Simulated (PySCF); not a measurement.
Broadened absorption spectrum of C5H12FN

Species: C5H12FN.
Atom-mapped SMILES: `[CH3:1][C@@H:2]([CH2:3][F:4])[N:5]([CH3:6])[CH3:7]` (hydrogens: H8, H9, H10 on C1; H11 on C2; H12, H13 on C3; H14, H15, H16 on C6; H17, H18, H19 on C7)

Method: TDDFT B3LYP/def2-SVPD, vertical, gas phase, core orbitals frozen in the response (PySCF 2.14.0, density-fitted response routines). The structure is a single GFN2-xTB conformer in the gas phase; no vibrational or solvent corrections. Torsions of this conformer, `[CH3:1][C@@H:2]([CH2:3][F:4])[N:5]([CH3:6])[CH3:7]`: C1–C2–C3–F4 -74°, C1–C2–N5–C6 -53°.

Broadening: Gaussians 0.5 eV wide at half height, area fixed by f = 4.319×10⁻⁹ ∫ε dν̃. The width is an assumption, not a result. The curve ends short of the highest state used, and states not computed would add to its high-energy end.

```json
{"λ (nm)": "181.4", "ε (L mol⁻¹ cm⁻¹)": "929"}
{"λ (nm)": "182.8", "ε (L mol⁻¹ cm⁻¹)": "1047"}
{"λ (nm)": "184.3", "ε (L mol⁻¹ cm⁻¹)": "1215"}
{"λ (nm)": "185.7", "ε (L mol⁻¹ cm⁻¹)": "1390"}
{"λ (nm)": "187.2", "ε (L mol⁻¹ cm⁻¹)": "1573"}
{"λ (nm)": "188.6", "ε (L mol⁻¹ cm⁻¹)": "1718"}
{"λ (nm)": "190.1", "ε (L mol⁻¹ cm⁻¹)": "1828"}
{"λ (nm)": "191.5", "ε (L mol⁻¹ cm⁻¹)": "1876"}
{"λ (nm)": "193.0", "ε (L mol⁻¹ cm⁻¹)": "1860"}
{"λ (nm)": "194.4", "ε (L mol⁻¹ cm⁻¹)": "1784"}
{"λ (nm)": "195.9", "ε (L mol⁻¹ cm⁻¹)": "1646"}
{"λ (nm)": "197.3", "ε (L mol⁻¹ cm⁻¹)": "1478"}
{"λ (nm)": "198.8", "ε (L mol⁻¹ cm⁻¹)": "1273"}
{"λ (nm)": "200.2", "ε (L mol⁻¹ cm⁻¹)": "1074"}
{"λ (nm)": "201.7", "ε (L mol⁻¹ cm⁻¹)": "869"}
{"λ (nm)": "203.1", "ε (L mol⁻¹ cm⁻¹)": "696"}
{"λ (nm)": "204.6", "ε (L mol⁻¹ cm⁻¹)": "537"}
{"λ (nm)": "206.0", "ε (L mol⁻¹ cm⁻¹)": "416"}
{"λ (nm)": "207.5", "ε (L mol⁻¹ cm⁻¹)": "317"}
{"λ (nm)": "208.9", "ε (L mol⁻¹ cm⁻¹)": "251"}
{"λ (nm)": "210.4", "ε (L mol⁻¹ cm⁻¹)": "206"}
{"λ (nm)": "211.8", "ε (L mol⁻¹ cm⁻¹)": "184"}
{"λ (nm)": "213.3", "ε (L mol⁻¹ cm⁻¹)": "178"}
{"λ (nm)": "214.7", "ε (L mol⁻¹ cm⁻¹)": "187"}
{"λ (nm)": "216.2", "ε (L mol⁻¹ cm⁻¹)": "206"}
{"λ (nm)": "217.6", "ε (L mol⁻¹ cm⁻¹)": "229"}
{"λ (nm)": "219.1", "ε (L mol⁻¹ cm⁻¹)": "257"}
{"λ (nm)": "220.5", "ε (L mol⁻¹ cm⁻¹)": "282"}
{"λ (nm)": "222.0", "ε (L mol⁻¹ cm⁻¹)": "304"}
{"λ (nm)": "223.4", "ε (L mol⁻¹ cm⁻¹)": "318"}
{"λ (nm)": "224.9", "ε (L mol⁻¹ cm⁻¹)": "326"}
{"λ (nm)": "226.3", "ε (L mol⁻¹ cm⁻¹)": "324"}
{"λ (nm)": "227.8", "ε (L mol⁻¹ cm⁻¹)": "314"}
{"λ (nm)": "229.2", "ε (L mol⁻¹ cm⁻¹)": "298"}
{"λ (nm)": "230.7", "ε (L mol⁻¹ cm⁻¹)": "274"}
{"λ (nm)": "232.1", "ε (L mol⁻¹ cm⁻¹)": "247"}
{"λ (nm)": "233.6", "ε (L mol⁻¹ cm⁻¹)": "216"}
{"λ (nm)": "235.0", "ε (L mol⁻¹ cm⁻¹)": "187"}
{"λ (nm)": "236.4", "ε (L mol⁻¹ cm⁻¹)": "159"}
{"λ (nm)": "237.9", "ε (L mol⁻¹ cm⁻¹)": "130"}
{"λ (nm)": "239.3", "ε (L mol⁻¹ cm⁻¹)": "106"}
{"λ (nm)": "240.8", "ε (L mol⁻¹ cm⁻¹)": "83"}
{"λ (nm)": "242.2", "ε (L mol⁻¹ cm⁻¹)": "66"}
{"λ (nm)": "243.7", "ε (L mol⁻¹ cm⁻¹)": "50"}
{"λ (nm)": "245.1", "ε (L mol⁻¹ cm⁻¹)": "38"}
{"λ (nm)": "246.6", "ε (L mol⁻¹ cm⁻¹)": "28"}
{"λ (nm)": "248.0", "ε (L mol⁻¹ cm⁻¹)": "20"}
{"λ (nm)": "249.5", "ε (L mol⁻¹ cm⁻¹)": "14"}
{"λ (nm)": "250.9", "ε (L mol⁻¹ cm⁻¹)": "10"}
{"λ (nm)": "252.4", "ε (L mol⁻¹ cm⁻¹)": "7"}
{"λ (nm)": "253.8", "ε (L mol⁻¹ cm⁻¹)": "5"}
{"λ (nm)": "255.3", "ε (L mol⁻¹ cm⁻¹)": "3"}
{"λ (nm)": "256.7", "ε (L mol⁻¹ cm⁻¹)": "2"}
{"λ (nm)": "258.2", "ε (L mol⁻¹ cm⁻¹)": "1"}
{"λ (nm)": "259.6", "ε (L mol⁻¹ cm⁻¹)": "1"}
{"λ (nm)": "261.1", "ε (L mol⁻¹ cm⁻¹)": "1"}
```

**Question.** Locate the maxima and give the states behind the curve.

**Answer.** 225 nm (5.50 eV), ε about 330, made up of S1 (100%); 192 nm (6.46 eV), ε about 1900, made up of S3 (17%), S4 (61%) and S5 (20%) (ε in L mol⁻¹ cm⁻¹; maxima over ε = 5, shares over 10%). The states used: S1 5.50 eV (f 0.0060); S2 6.14 eV (f 0.0020); S3 6.33 eV (f 0.0070); S4 6.43 eV (f 0.021); S5 6.67 eV (f 0.012); S6 7.06 eV (f 0.0037); S7 7.31 eV (f 0.026); S8 7.44 eV (f 0.011).

**Question.** Coming from long wavelengths, where does ε first pass 100 L mol⁻¹ cm⁻¹?

**Answer.** At about 240 nm (5.17 eV), 0.33 eV below S1.

**Question.** On this curve, what absorbance would a 10⁻⁵ mol/L sample give at 222 nm over a 1 cm path?

**Answer.** 222 nm is 5.585 eV, where ε is about 300 L mol⁻¹ cm⁻¹, so A = ε c l ≈ 0.003 (Beer–Lambert, with the gas-phase spectrum and the assumed width).

**Question.** What would ε be at 6.46 eV, the highest of these maxima, with half the width (0.25 eV)?

**Answer.** About 2760 L mol⁻¹ cm⁻¹ against 1880, a factor of about 1.5; a lone state at its own centre would give exactly 2.

Without π bonds the low states may be Rydberg-like; a valence basis with one diffuse set may place them up to an eV too high.

The TDDFT B3LYP/def2-SVPD run behind this (19 atoms in its input) needed 37 s (wall time) on one thread (processor not recorded).
